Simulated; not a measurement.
A set of 12 reactions (redistribution), with CCSD(T)/CBS values in kJ/mol:

```
                                                                                                 reaction     ΔE
                                  `C[CH2][Sn][NH2]` + `C[S][Ge][Cl]` → `C[S][Sn][NH2]` + `C[CH2][Ge][Cl]`   -7.6
                    `[CH3][Al]([AlH2])[SiH3]` + `OB(Cl)CCl` → `O[B]([AlH2])CCl` + `[CH3][Al]([SiH3])[Cl]`  -55.2
                                   `CO[SiH2]CF` + `[OH][Al]([F])[SH]` → `FC[SiH2]S` + `C[O][Al]([OH])[F]`   14.9
              `F[SiH](Cl)S[SiH2]Cl` + `O[SiH](O)[O][GeH3]` → `F[SiH](Cl)[O][GeH3]` + `O[SiH](O)S[SiH2]Cl`  -13.6
`[OH][Ti]([SH])([Cl])[Cl]` + `[NH2][In]([NH2])[Cl]` → `[OH][Ti]([Cl])([Cl])[Cl]` + `[NH2][In]([NH2])[SH]`  -17.0
                             `C=[CH][GeH2][SiH3]` + `C[O][Zn][OH]` → `C=[CH][GeH3]` + `C[O][Zn][O][SiH3]`  -89.1
                            `BN([SiH3])[SiH3]` + `N#[C][SnH2][Cl]` → `BN([SiH3])[SiH2]Cl` + `N#[C][SnH3]`  -23.1
                                  `C[CH2][GaH][SeH]` + `[NH2][InH2]` → `[SeH][InH2]` + `C[CH2][GaH][NH2]`  -33.3
                              `OC1=NC[SiH2]1` + `C/N=C\[Se][AlH2]` → `OC1=NC[SiH]1[AlH2]` + `C/N=C/[SeH]`  119.5
                         `[OH][Ga]([SH])[SiH2]F` + `[SiH3]CBS` → `F[SiH2]BC[SiH3]` + `[OH][Ga]([SH])[SH]`   35.8
                                    `O=C([SiH3])BO` + `[SiH3]O[SiH3]` → `OB[SiH3]` + `O=C([SiH3])O[SiH3]`   98.2
                                          `BN[SiH2]C` + `C[B]1[O][AlH]1` → `C[SiH2][B]1[O][AlH]1` + `BNC`  138.5
```

Gas-phase electronic energies from the program, PBE0-D4/def2-TZVP geometries. CCSD(T)/CBS is the MP2 limit (def2-TZVPP, def2-QZVPP) plus CCSD(T) − MP2 in def2-TZVPP, frozen cores. This one scheme is used for every species. Double bonds are as drawn, so ΔE can hold a change between cis and trans. DFT in def2-TZVPP. B3LYP here is the variant with VWN-RPA as its local correlation; programs differ in this. def2 core potentials past Kr. For Ga, Ge, In, Se, Sn, Ti outer-core shells are correlated without core-valence functions, which leaves a few kJ/mol of doubt a bond. Scalar relativity is left out up to krypton. One conformer a species, not always the lowest. Close contacts that the SMILES don't draw, and that count in the energies: Cl···Al 2.60 Å in `O[B]([AlH2])CCl`.

**Question.** Give the mean, mean absolute and largest difference (level minus CCSD(T)/CBS, kJ/mol) for: r2SCAN-D4, PBE0-D4, B3LYP-D4, ωB97X-V, PBE, r2SCAN, PBE0, HF/def2-TZVPP, MP2/def2-TZVPP, CCSD/def2-TZVPP, CCSD(T)/def2-TZVPP, MP2/def2-QZVPP, SCS-MP2/def2-QZVPP, CCSD/CBS(def2). (Estimate.)

**Answer.** The program gave:
| level | mean | mean absolute | largest |
| --- | --- | --- | --- |
| r2SCAN-D4 | -1.1 | 4.0 | -17.8 |
| PBE0-D4 | -1.6 | 6.9 | -22.4 |
| B3LYP-D4 | -0.4 | 3.2 | -8.1 |
| ωB97X-V | -2.4 | 2.6 | -12.8 |
| PBE | -1.7 | 11.3 | -32.3 |
| r2SCAN | -1.2 | 4.0 | -17.7 |
| PBE0 | -2.0 | 7.2 | -22.3 |
| HF/def2-TZVPP | -2.6 | 9.0 | -35.1 |
| MP2/def2-TZVPP | 0.8 | 3.0 | 9.0 |
| CCSD/def2-TZVPP | -1.3 | 2.4 | -6.9 |
| CCSD(T)/def2-TZVPP | -0.8 | 2.6 | -5.1 |
| MP2/def2-QZVPP | 1.2 | 3.3 | 10.8 |
| SCS-MP2/def2-QZVPP | 0.4 | 3.1 | -11.8 |
| CCSD/CBS(def2) | -0.5 | 2.0 | 4.5 |

The largest T1 diagnostic in the set is 0.026, for `[OH][Ti]([SH])([Cl])[Cl]` (customary mark 0.02).

CCSD(T)/CBS is a level of theory with its own doubt, and the functionals carry their triple-zeta basis error, so these figures describe this set and don't rank the functionals.

Wall times of runs on species here (5 to 13 atoms): PBE0-D4/def2-TZVPP single point (48 runs), 0.85 to 15 s each on 2 to 4 threads, plus one NVIDIA H100 GPU for 2 of the runs; B3LYP-D4/def2-TZVPP single point (48 runs), 1.1 to 22 s each on 2 to 4 threads, plus one NVIDIA H100 GPU for 2 of the runs; wB97X-V/def2-TZVPP single point (48 runs), 2.5 to 27 s each on 2 to 4 threads, plus one NVIDIA H100 GPU for 2 of the runs; MP2/def2-QZVPP single point (43 runs), 4.6 to 39 s each on 2 to 4 threads, plus one NVIDIA H100 GPU for 3 of the runs; PBE0-D4/def2-TZVP relaxation (48 runs), 4.7 s to 3 min each on 2 to 4 threads, plus one NVIDIA H100 GPU for 4 of the runs; PBE0-D4/def2-TZVP vibrational analysis (33 runs), 28 s to 4 min each on 2 to 4 threads, plus one NVIDIA H100 GPU for 2 of the runs. They ran on various AMD EPYC, Arm Neoverse and Intel Xeon processors (where recorded). Some hosts and some GPUs were shared, and the program was a development build.
